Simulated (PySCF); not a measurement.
Cl2 (SMILES ClCl), singlet, at a GFN2-xTB geometry.

PySCF was given this input:
```python
from pyscf import gto, scf, dft

mol = gto.M(
    atom='''
Cl   -0.000000   -0.000000   -1.008426
Cl    0.000000    0.000000    1.008426
''',
    basis='3-21g',
    charge=0,
    spin=0,
    verbose=4,
)

mf = dft.RKS(mol)
mf.xc = 'b3lyp'
mf = mf.density_fit(auxbasis='def2-universal-jkfit')
mf.kernel()
```

Problem. What does this run give for the HOMO energy, dipole moment, number of basis functions, HOMO-LUMO gap?

Solution. 
```
Property                     Result
-------------------------  --------
HOMO energy                -8.65 eV
dipole moment                0.00 D
number of basis functions        26
HOMO-LUMO gap               4.73 eV
```
